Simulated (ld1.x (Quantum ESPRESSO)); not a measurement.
## Pseudopotential generation for Cf: PAW, LDA (PZ), scalar-relativistic.

californium (Cf), PAW, made with ld1.x (Quantum ESPRESSO) 7.5 (LDA (PZ), scalar-relativistic). Core [Xe] 4f14 5d10, reference 5f10 6s2 6p6 6d0 7s2 7p0. Waves: 6s (bound): rcut 2.05, rcutus 2.65 bohr; 7s (bound): rcut 2.05, rcutus 2.65 bohr; 6p (bound): rcut 2.20, rcutus 2.35 bohr; 7p (bound, empty): rcut 2.20, rcutus 2.35 bohr; 6d (bound, empty): rcut 2.50, rcutus 2.80 bohr; 6d channel at 0.8 Ry: rcut 2.50, rcutus 2.80 bohr; 5f (bound): rcut 1.30, rcutus 1.40 bohr; 5f channel at 0.25 Ry: rcut 1.30, rcutus 1.40 bohr. Local part: all-electron potential smoothed inside 1.70 bohr (lloc = -2). Core correction: Bessel-smoothed model core inside 1.40 bohr. Augmentation charge: PSQ, inside the norm-conserving radii.

What the tests gave:

- Cutoffs needed: 100 Ry and 160 Ry (the cutoffs (Ry, on a coarse ladder) from which the occupation-weighted sum of valence levels, in a spherical-Bessel basis at the reference potential, stays within 10 and 1 mRy of its value at 400 Ry)
- Ghost test: no extra level below or beside the all-electron valence levels (s, p, d, f tested) (spherical-Bessel basis up to 400 Ry, 20 bohr box)
- Configuration tests: test run stopped at test 3 of 9 (negative rho)
- Lowest eigenvalue of the overlap operator: 0.08 (s channel)
- Density cutoff estimated by the generator: 341 Ry

Generation and tests took about 2.1 s on one core of a shared server CPU.
